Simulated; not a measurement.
Nd14+, 46 electrons, occupied as [Ar] 3d10 4s2 4p5 4d10 5s1 (not the ground configuration). Calculated with a radial shooting solver on a logarithmic mesh with Libxc functionals: scalar-relativistic Kohn-Sham, LDA (Slater exchange, Perdew-Wang correlation), spin-polarised, spherical densities, finite nucleus; open shells are filled with parallel spins first (spin-orbit coupling, left out, can overturn this in heavy ions); Fermi nuclear charge, rms radius 4.9123 fm.

Unscreened Slater integrals over Kohn-Sham orbitals (hartree). They are taken over the spin-up orbitals.

integral,value
"F0(5s,5s)",0.76261
"F0(5s,4d)",0.91105
"G2(5s,4d)",0.10964
"F0(5s,4p)",0.92119
"G1(5s,4p)",0.086442
"F0(5s,4s)",0.92872
"G0(5s,4s)",0.062049
"F0(4d,4d)",1.3641
"F2(4d,4d)",0.69875
"F4(4d,4d)",0.47101
"F0(4d,4p)",1.4020
"F2(4d,4p)",0.72347
"G1(4d,4p)",0.91700
"G3(4d,4p)",0.57796
"F0(4d,4s)",1.4317
"G2(4d,4s)",0.71594
"F0(4p,4p)",1.4451
"F2(4p,4p)",0.75935
"F0(4p,4s)",1.4776
"G1(4p,4s)",1.0060
"F0(4s,4s)",1.5131

Derived for the open shells (J is the average intra-shell exchange parameter used in DFT+U). 4p: J = F2/5 = 0.1519 hartree.

Time and hardware: the calculation behind this took 0.18 s of wall time on one thread (processor not recorded).
